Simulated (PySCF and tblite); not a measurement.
The numbers below are computed, except where a source is named.
5 regioisomers of C5H2BrNO:

```
isomer                                            SMILES
     A  [CH:1]#[C:2][c:3]1[n:4][cH:5][c:6]([Br:7])[o:8]1
     B  [CH:1]#[C:2][c:3]1[cH:4][n:5][c:6]([Br:7])[o:8]1
     C    [CH:1]#[C:2][c:3]1[n:4][cH:5][o:6][c:7]1[Br:8]
     D    [CH:1]#[C:2][c:3]1[o:4][cH:5][n:6][c:7]1[Br:8]
     E  [CH:1]#[C:2][c:3]1[cH:4][o:5][c:6]([Br:7])[n:8]1
```

Protocol: conformer search, at most 3 conformers an isomer, GFN2-xTB geometries, energies B3LYP/def2-SVP (IEF-PCM, water) (D3(BJ) added where defined), weights at 298.15 K with GFN2-xTB thermal terms. Programs: PySCF with density fitting and tblite.

Rank the isomers by free energy at 298.15 K.


| isomer | ΔG (kcal/mol) | ΔE, lowest conformer | conformers | largest weight % | rms dipole (D) |
| --- | --- | --- | --- | --- | --- |
| D | 0.0 | 0.0 | 1 | 100 | 2.17 |
| C | 2.2 | 2.3 | 1 | 100 | 1.41 |
| B | 2.3 | 2.3 | 1 | 100 | 2.05 |
| E | 2.7 | 2.8 | 1 | 100 | 2.45 |
| A | 3.8 | 3.9 | 1 | 100 | 1.00 |

Cost: the calculation behind this (10 atoms in its input) needed 5.6 min of wall time on one thread of Arm Neoverse N1, with a peak memory of 0.85 GiB. The host was shared with other jobs, which can slow a run.
